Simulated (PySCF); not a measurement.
C4H16Ga2N2, singlet, at a GFN2-xTB geometry (such geometries of metal compounds can be far from the true shape). Base run: DF-B3LYP/STO-3G in PySCF.

The PySCF input:
```python
from pyscf import gto, scf, dft

mol = gto.Mole()
mol.atom = '''
    Ga    1.48602766   -0.02870464    0.00277676
    Ga   -1.48602811    0.02870452   -0.00252355
    N     0.02735221    1.41668289    0.00722239
    H     0.04076898    2.03652069   -0.80235586
    H     0.03768029    2.02679436    0.82422060
    C     2.29678491   -0.04527347    1.85729481
    H     2.90717867   -0.93629458    2.02914745
    H     1.50838124   -0.03041697    2.61620418
    H     2.94112821    0.82134301    2.03000868
    C     2.28608292   -0.04324711   -1.85631290
    H     2.89525504   -0.93410565   -2.03310112
    H     2.92920581    0.82359563   -2.03223986
    H     1.49282297   -0.02755555   -2.61019969
    N    -0.02737561   -1.41668884    0.00583406
    H    -0.03788947   -2.03578903   -0.80435127
    H    -0.04063103   -2.02754412    0.82223400
    C    -2.30342741    0.04358567    1.84909087
    H    -2.94838423   -0.82318670    2.01870474
    H    -2.91443469    0.93445089    2.01956597
    H    -1.51774898    0.02803671    2.61080744
    C    -2.27941464    0.04494146   -1.86445493
    H    -2.92190140   -0.82173964   -2.04347534
    H    -1.48345757    0.02993521   -2.61550753
    H    -2.88795063    0.93596164   -2.04261408
'''
mol.basis = 'sto-3g'
mol.verbose = 4
mol.build()

mf = dft.RKS(mol)
mf.xc = 'b3lyp'
mf = mf.density_fit(auxbasis='def2-universal-jkfit')
mf.kernel()
mf.analyze()
```

Each row names what was changed in the base input (with any setting that the change needs).

```tsv
change	basis functions	E (Eh)	HOMO (eV)	HOMO-LUMO gap (eV)	dipole (D)	core-seconds (rough)
base	82	-4072.82062	-0.06	4.43	0.03	20
basis = LANL2DZ	102	-275.82175	-6.79	7.58	0.02	20
basis = pcseg-0	130	?	?	?	0.02	30
basis = 3-21G	130	-4101.21428	-6.50	7.44	0.02	20
basis = 6-31G	140	-4120.78413	-6.63	7.20	0.02	30
basis = def2-SV(P)	180	?	-6.79	?	0.01	40
basis = 6-31G*	180	?	?	?	0.01	30
basis = pc-1	218	-4121.31361	-6.88	7.14	0.01	40
basis = cc-pVDZ	218	-4121.42749	-6.73	7.26	0.01	50
basis = pcseg-1	218	-4121.02729	-6.89	7.13	0.01	50
basis = def2-SVP	228	-4120.80235	-6.80	7.32	0.01	40
basis = 6-31G**	228	-4120.95589	-6.65	7.19	0.01	50
```

**Question.** Some entries are withheld; supply them.

**Answer.** 
- basis = pcseg-0, E (Eh): -4116.08171
- basis = pcseg-0, HOMO (eV): -6.96
- basis = pcseg-0, HOMO-LUMO gap (eV): 7.66
- basis = def2-SV(P), E (Eh): -4120.75036
- basis = def2-SV(P), HOMO-LUMO gap (eV): 7.30
- basis = 6-31G*, E (Eh): -4120.92267
- basis = 6-31G*, HOMO (eV): -6.62
- basis = 6-31G*, HOMO-LUMO gap (eV): 7.18

Totals compare only among sets that treat the same electrons; sets with core potentials leave the core out.
